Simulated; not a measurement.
Numerical settings for neutral copernicium, [Rn] 5f14 6d10 7s2. Calculated with a radial shooting solver on a logarithmic mesh with Libxc functionals: scalar-relativistic Kohn-Sham, SCAN, spin-unpolarised, spherical densities, finite nucleus; meta-GGA in the generalised Kohn-Sham scheme; Fermi nuclear charge, rms radius 6.07 fm (estimated from 0.836 A^(1/3) + 0.57 fm). The defaults (mesh step 0.008 in ln r, mesh end at 40 bohr or more with all orbitals vanishing there, Anderson mixing 0.5 over 9 steps, residual threshold near 1e-9 with the energy settled to 1e-9 hartree or 1e-11 of itself, here a cap of 99 iterations) give E = -46916.146 hartree and 6d at -8.353 eV in 12 iterations. Run on one thread of a shared host, so times are rough (Arm Neoverse V1): 0.18 s of CPU time, 0.18 s wall, 12 iterations on 2440 mesh points. Changes against that run (0 stands for a change within the tolerance of the run):

| setting | iterations | converged | E (mhartree) | e(6d) (meV) | CPU (s) |
|---|---|---|---|---|---|
| mesh step in ln r 0.08 | 2 | no | diverged | - | 0.02 |
| mesh step in ln r 0.02 | 12 | yes | +9.9 | 0 | 0.08 |
| mesh step in ln r 0.12 | 2 | no | diverged | - | 0.01 |
| mesh end (bohr) 5 | 12 | yes | +64.6 | +1.33e+03 | 0.17 |
| mesh end (bohr) 12 | 12 | yes | +0.00259 | +0.0711 | 0.18 |
| residual threshold 1e-05 | 10 | yes | -0.0205 | -0.612 | 0.16 |
| residual threshold 1e-13 | 30 | yes | 0 | -0.0203 | 0.29 |
| mixing 0.2 | 14 | yes | 0 | +0.0784 | 0.22 |
| linear mixing, mixing 0.2 | 64 | yes | +0.00318 | -0.0178 | 0.75 |
| linear mixing, mixing 0.8 | 99 | no | +6.09e+03 | -2.8e+04 | 2.2 |
| mixing history 2 | 16 | yes | 0 | -0.00765 | 0.23 |
| iteration cap 3 | 3 | no | -158 | -571 | 0.06 |

Settings that end as converged yet miss the energy by more than 1 mhartree: mesh step in ln r 0.02 (+0.0099 hartree); mesh end (bohr) 5 (+0.0646 hartree). A mesh that ends early acts as a hard wall.
